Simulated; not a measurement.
Computed with an electronic-structure code on PBE0-D4/def2-TZVP structures; ΔE is electronic, products minus reactants. CCSD(T)/CBS adds triple-zeta CCSD(T) − MP2 to the extrapolated MP2 energy (def2 sets, frozen cores). This one scheme is used for every species. DFT in def2-TZVPP. def2 core potentials past Kr. For Sb outer-core shells are correlated without core-valence functions, which leaves a few kJ/mol of doubt a bond. One conformer a species, not always the lowest.

Consider the cleavage of the Sb–B bond: `N[BH][SbH2]` + `C#CO` → `C#C[O][SbH2]` + `BN`.

```csv
species,BHLYP-D4 energy (Eh)
`N[BH][SbH2]`,-322.81108
`C#CO`,-152.52229
`C#C[O][SbH2]`,-393.31244
`BN`,-82.02854
```

Task: Work out ΔE.

Result: ΔE = (-393.31244) + (-82.02854) − (-322.81108) − (-152.52229) = -0.00761 Eh = -20.0 kJ/mol. CCSD(T)/CBS gives -10.3 kJ/mol.

Largest T1 diagnostic among the species: 0.015.

From r2SCAN to r2SCAN0 (25 % exact exchange), in def2-TZVPP and without D4, ΔE moves by +7.3 kJ/mol. In def2-TZVPP, CCSD(T) changes the Hartree–Fock value by +13.9 kJ/mol (the triples alone add −0.1 kJ/mol) and MP2 changes it by +13.4 kJ/mol.

Wall times of runs on species here (5 to 8 atoms): BHLYP-D4/def2-TZVPP single point (4 runs), 0.55 to 2.5 s each; PBE0-D4/def2-TZVP vibrational analysis (4 runs), 9 to 87 s each. They ran on 2 to 4 threads of AMD EPYC 9B14 or Arm Neoverse V2 (where recorded). Some hosts were shared with other jobs. The program was a development build.
